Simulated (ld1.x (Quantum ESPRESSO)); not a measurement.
Pseudopotential generation for Mn: TM, revPBE, scalar-relativistic.

- Element: Mn
- Generator: ld1.x (Quantum ESPRESSO) 7.5
- Type: norm-conserving Troullier–Martins (Kleinman–Bylander form)
- Functional: revPBE
- Relativity: scalar-relativistic
- Frozen core: [Ne]
- Valence charge: 15
- Reference configuration: 3s2 3p6 3d5 4s2 4p0
- Partial waves: 3s (bound): rc 1.45 bohr; 3p (bound): rc 0.30 bohr; 3d (bound): rc 0.85 bohr
- Local potential: all-electron potential smoothed inside 0.40 bohr (lloc = -1)
- Core correction: a·sin(br)/r model core inside 0.25 bohr

Occupied shells without a wave of their own: 4s. They enter only through the test configuration that unscreens the potential, and ld1.x also counts them in the model core charge.

Question: Is a potential produced?

Answer: No. ld1.x (Quantum ESPRESSO) 7.5 stopped with "run_pseudo: Errors in PS-KS equation": the pseudo-atom solver did not find the valence states with the expected number of nodes, which is the usual sign of a ghost state. The 3p radius of 0.30 bohr lies inside the outermost node of the all-electron wave at 0.31 bohr. Before that it printed "Warning: n=2, l=1 expected 0 nodes, found 3".

Run time: the calculation behind this lasted 6.3 s of wall time on one thread (processor not recorded).
